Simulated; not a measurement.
Hg2+, configuration [Kr] 4d10 4f14 5s2 5p5.5 5d10 5f0.5 (fractional occupations, a model configuration).

Calculated with a radial shooting solver on a logarithmic mesh with Libxc functionals: Dirac Kohn-Sham, LDA (Slater exchange, Perdew-Wang correlation), spin-unpolarised, spherical densities, finite nucleus; open shells fill j = l - 1/2 first; Fermi nuclear charge, rms radius 5.4648 fm.

Energy parts (hartree):
part                       energy
total                 -19644.0201
kinetic                22639.2993
electron-nucleus      -49482.1536
Hartree                 7560.7654
exchange-correlation    -361.9313

Orbitals (lengths in bohr, moments of r in powers of bohr; <r^-3> diverges for s and p1/2):
orbital  occ.  eigenvalue (hartree)      <r^2>   <r^-3>       <r^4>  small-component weight
1s1/2       2             -3048.584  0.0003815        -   4.007e-07                9.24e-02
2s1/2       2             -540.7343   0.005747        -  0.00005803                2.12e-02
2p1/2       2             -519.1906   0.004056        -  0.00003434                2.13e-02
2p3/2       4             -447.6932   0.005242    21420  0.00005389                1.89e-02
3s1/2       2             -129.0065    0.03731        -    0.002107                7.10e-03
3p1/2       2             -119.2347    0.03395        -    0.001830                7.06e-03
3p3/2       4             -103.4021    0.04035     5004    0.002551                6.35e-03
3d3/2       4             -87.09063    0.03088    876.1    0.001684                6.24e-03
3d5/2       6             -83.69495    0.03261    722.8    0.001861                6.05e-03
4s1/2       2             -29.06466     0.1803        -     0.04700                2.43e-03
4p1/2       2             -24.86806     0.1834        -     0.04989                2.33e-03
4p3/2       4             -21.03549     0.2158     1214     0.06891                2.06e-03
4d3/2       4             -14.14361     0.2266    191.4     0.08136                1.86e-03
4d5/2       6             -13.42881     0.2380    154.3     0.08967                1.79e-03
4f5/2       6              -4.54837     0.2767    32.75      0.1542                1.42e-03
4f7/2       8              -4.39398     0.2846    31.08      0.1633                1.39e-03
5s1/2       2              -5.25916     0.9082        -       1.195                6.30e-04
5p1/2       2              -3.86284      1.056        -       1.668                5.46e-04
5p3/2     3.5              -3.17738      1.275    213.4       2.448                4.60e-04
5d3/2       4              -1.28256      2.213    20.69       8.401                2.74e-04
5d5/2       6              -1.20759      2.375    16.15       9.714                2.56e-04
5f5/2     0.5              -0.20741      39.75  0.04328        2455                9.79e-06
5f7/2       0              -0.20727      39.87  0.04215        2466                9.74e-06

The highest occupied level is 5f5/2 at -5.644 eV. The density falls to 0.001 e/bohr^3 at r = 3.52 bohr. Summed over all electrons, <r^2> = 59.90 bohr^2, which gives a Langevin (diamagnetic) susceptibility term of -47.4 x 10^-6 cm^3/mol.

Cost: the run behind this took 0.24 s (wall time) on one thread (processor not recorded).
